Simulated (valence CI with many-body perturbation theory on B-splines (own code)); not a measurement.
Ds⁷⁺: electric-dipole lines

Computed by configuration interaction combined with many-body perturbation theory (CI+MBPT): three valence electrons over a frozen Dirac-Fock core [Rn] 5f14, radial functions for each j: 9 s, 9 p, 10 d, 8 f, 5 g, 3 h, 1 i, with the one-electron correlation potential Σ1 (screened to all orders), the two-electron term Σ2, the three-electron term Σ3, Breit, model QED; selected single and double excitations, second order for the rest, scaled by the run's own slope (own B-spline code, finite nucleus).

No measured spectrum was set against this ion. As an estimate, terms of the open shell hold to 2 to 4 % of their energy, and close levels can change places; different configurations can be misplaced against each other by 1,000 to 8,000 cm⁻¹. Core correlation moves these levels by up to 17000 cm⁻¹, and in measured spectra 5 to 20 % of such shifts remained as error; rates that hang on mixing are uncertain with them. The list stops below the first excitations out of the core. The start configuration was taken from a lighter ion of the sequence.

Lines 201 to 229 of 229 in falling wavelength, among levels below 278080 cm⁻¹, chosen from the strongest by gf and those to the six lowest levels. Wavelengths and rates use the calculated energies, so an error of 2000 cm⁻¹ moves a line at 44.62 nm by 0.89 % and its rate by three times that or more. Electric multipoles are in the length gauge, E1 and E2 with the static RPA response of the core. Weak lines are less certain than strong ones. Lines between different terms over intervals too small for the method are left out, as are lines whose strength nearly cancels. The highest levels of a list are the least certain.

Levels are named by their leading jj configuration (3d3/2^4 stands for four electrons in 3d with j = 3/2), which in mixed levels can hold well under half, so a name can repeat and another be missing. Letters in brackets count levels of one name in rising energy.

| λ vac (nm) | Upper | Lower | A (s⁻¹) | log gf | Branch % |
| --- | --- | --- | --- | --- | --- |
| 44.62 | (6d5/2^2 7p1/2) J=5/2 | (6d3/2^2 6d5/2) J=7/2 | 3.92e+08 | -1.15 | 4.7 |
| 44.26 | (6d5/2^2 7p1/2) J=3/2 | (6d3/2^2 6d5/2) J=3/2 | 5.65e+06 | -3.18 | 0.1 |
| 44.13 | (6d5/2^2 7p1/2) J=7/2 | (6d3/2^2 6d5/2) J=5/2 [a] | 8.42e+07 | -1.71 | 0.9 |
| 44.08 | (6d5/2^2 7p1/2) J=5/2 | (6d3/2^2 6d5/2) J=3/2 | 2.24e+07 | -2.41 | 0.3 |
| 43.95 | (6d3/2 6d5/2 7p1/2) J=3/2 [b] | (6d3/2^3) J=3/2 | 2.45e+08 | -1.55 | 2.6 |
| 43.66 | (6d3/2^2 7p3/2) J=3/2 | (6d3/2^2 6d5/2) J=1/2 | 1.25e+09 | -0.85 | 6.1 |
| 43.34 | (6d3/2^2 7p3/2) J=1/2 | (6d3/2^2 6d5/2) J=1/2 | 5.80e+09 | -0.49 | 27.9 |
| 43.29 | (6d3/2^2 7p3/2) J=7/2 | (6d3/2^2 6d5/2) J=9/2 | 1.08e+10 | 0.39 | 51.0 |
| 43.23 | (6d5/2^2 7p1/2) J=3/2 | (6d3/2^2 6d5/2) J=5/2 [a] | 1.23e+08 | -1.86 | 1.3 |
| 43.23 | (6d3/2^2 7p3/2) J=5/2 | (6d3/2^2 6d5/2) J=7/2 | 8.40e+09 | 0.15 | 40.8 |
| 43.05 | (6d5/2^2 7p1/2) J=5/2 | (6d3/2^2 6d5/2) J=5/2 [a] | 1.11e+07 | -2.73 | 0.1 |
| 43.00 | (6d3/2^2 7p3/2) J=7/2 | (6d3/2^2 6d5/2) J=7/2 | 2.06e+09 | -0.34 | 9.7 |
| 42.95 | (6d3/2^2 7p3/2) J=3/2 | (6d3/2^2 6d5/2) J=3/2 | 4.49e+09 | -0.30 | 21.9 |
| 42.72 | (6d3/2^2 7p3/2) J=5/2 | (6d3/2^2 6d5/2) J=3/2 | 4.91e+08 | -1.09 | 2.4 |
| 42.64 | (6d3/2^2 7p3/2) J=1/2 | (6d3/2^2 6d5/2) J=3/2 | 3.53e+09 | -0.72 | 17.0 |
| 41.98 | (6d3/2^2 7p3/2) J=3/2 | (6d3/2^2 6d5/2) J=5/2 [a] | 7.33e+09 | -0.11 | 35.7 |
| 41.75 | (6d3/2^2 7p3/2) J=5/2 | (6d3/2^2 6d5/2) J=5/2 [a] | 2.51e+09 | -0.40 | 12.2 |
| 41.55 | (6d3/2^2 7p3/2) J=7/2 | (6d3/2^2 6d5/2) J=5/2 [a] | 1.24e+08 | -1.59 | 0.6 |
| 41.10 | (6d5/2^2 7p1/2) J=1/2 | (6d3/2^2 6d5/2) J=1/2 | 8.35e+07 | -2.37 | 0.9 |
| 41.00 | (6d3/2 7s 7p1/2) J=3/2 | (6d3/2^2 6d5/2) J=1/2 | 2.01e+07 | -2.69 | 0.3 |
| 40.47 | (6d5/2^2 7p1/2) J=1/2 | (6d3/2^2 6d5/2) J=3/2 | 1.94e+08 | -2.02 | 2.1 |
| 40.37 | (6d3/2 7s 7p1/2) J=3/2 | (6d3/2^2 6d5/2) J=3/2 | 1.06e+08 | -1.98 | 1.4 |
| 39.36 | (6d5/2^2 7p1/2) J=3/2 | (6d3/2^3) J=3/2 | 1.34e+07 | -2.91 | 0.1 |
| 39.21 | (6d5/2^2 7p1/2) J=5/2 | (6d3/2^3) J=3/2 | 1.18e+07 | -2.79 | 0.1 |
| 38.32 | (6d3/2^2 7p3/2) J=3/2 | (6d3/2^3) J=3/2 | 2.68e+07 | -2.63 | 0.1 |
| 38.13 | (6d3/2^2 7p3/2) J=5/2 | (6d3/2^3) J=3/2 | 5.43e+08 | -1.15 | 2.6 |
| 38.08 | (6d3/2^2 7p3/2) J=1/2 | (6d3/2^3) J=3/2 | 4.60e+09 | -0.70 | 22.1 |
| 36.33 | (6d5/2^2 7p1/2) J=1/2 | (6d3/2^3) J=3/2 | 4.02e+05 | -4.80 | 0.0 |
| 36.25 | (6d3/2 7s 7p1/2) J=3/2 | (6d3/2^3) J=3/2 | 1.82e+06 | -3.84 | 0.0 |

Time and hardware: the run behind this took 3 min of wall time on one thread of Intel Xeon at 2.3 GHz. The host was shared, so the time is rough.
